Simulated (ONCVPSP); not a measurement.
## Pseudopotential generation for Np: ONCV, PBEsol, scalar-relativistic.

```
Element                 : Np (Z = 93)
Generator               : ONCVPSP 4.0.1
Type                    : optimised norm-conserving Vanderbilt (ONCV)
Functional              : PBEsol
Relativity              : scalar-relativistic
Frozen core             : [Xe] 4f14 5d10 6s2
Valence charge          : 13
Reference configuration : 5f4 6p6 6d1 7s1 (charge +1)
Partial waves           : 7s: rc 1.35 bohr, ncon 5, nbas 8, qcut 3.8 1/bohr, 2 projectors, debl 1.3 Ha; 6p: rc 1.70 bohr, ncon 5, nbas 9, qcut 3.9 1/bohr, 2 projectors, debl 1.4 Ha; 6d: rc 4.00 bohr, ncon 3, nbas 8, qcut 3.6 1/bohr, 2 projectors, debl 1.9 Ha; 5f: rc 1.10 bohr, ncon 4, nbas 7, qcut 11.5 1/bohr, 1 projector
Local potential         : polynomial inside 0.80 bohr (lpopt 5, dvloc0 0 Ha)
Core correction         : Teter function fitted to the true core (icmod 2), fcfact 0.55
```

All-electron outer shells of the reference configuration (PBEsol, scalar-relativistic, ld1.x):

```tsv
shell	level (eV)	outermost node (bohr)	outermost maximum (bohr)
6s	-56.21	0.76	1.32
6p	-30.20	0.87	1.58
5f	-10.45	0.43	1.02
7s	-9.48	1.70	3.25
6d	-7.93	1.05	2.29
```

(1) Is a potential produced?

Answers

(1) No. ONCVPSP 4.0.1 stopped with "oncvpsp: lschvkbb ERROR 1 0 100": the bound-state solver with the separable projectors failed. The 7s radius of 1.35 bohr lies inside the outermost node of the all-electron wave at 1.70 bohr.

Cost: the ONCVPSP run behind this lasted 2.6 s of wall time on one thread (processor not recorded).
